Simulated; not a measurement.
Problem. Species: U LIV. Configuration: [Kr] 4d3 (the NIST ground configuration). All-electron calculation, non-relativistic Kohn-Sham, TPSS, spin-polarised, spherical densities, point nucleus; open shells are filled with parallel spins first (spin-orbit coupling, left out, can overturn this in heavy ions); meta-GGA in the generalised Kohn-Sham scheme; relativity is left out, which matters for an element this heavy. Program: a radial shooting solver on a logarithmic mesh with Libxc functionals. Some entries of the table are withheld. Estimate them.

| orbital | occ. | eigenvalue (Ry) | <r^2> (bohr^2) |
|---|---|---|---|
| 1s down | 1 | -7592.097 | 0.0003607 |
| 1s up | 1 | -7592.096 | 0.0003607 |
| 2s up | 1 | -1485.302 | 0.005529 |
| 2s down | 1 | -1484.925 | 0.005529 |
| 2p up | 3 | -1443.618 | 0.004062 |
| 2p down | 3 | -1443.338 | 0.004061 |
| 3s up | 1 | -518.5405 | 0.03229 |
| 3s down | 1 | -518.3998 | 0.03224 |
| 3p up | 3 | -498.9647 | 0.02938 |
| 3p down | 3 | -498.8032 | 0.02935 |
| 3d up | 5 | -463.2348 | 0.02212 |
| 3d down | 5 | -462.9321 | 0.02212 |
| 4s up | 1 | -250.4855 | 0.1209 |
| 4s down | 1 | -249.6211 | 0.1212 |
| 4p up | 3 | -241.4726 | (1) |
| 4p down | 3 | -240.5903 | (2) |
| 4d up | 3 | -225.5395 | 0.1097 |
| 4d down | 0 | -224.6278 | 0.1099 |

Solution. 
(1) 4p up <r^2> (bohr^2): 0.1182
(2) 4p down <r^2> (bohr^2): 0.1185

Timing: the calculation behind this needed 0.13 s of wall time on one thread (processor not recorded).
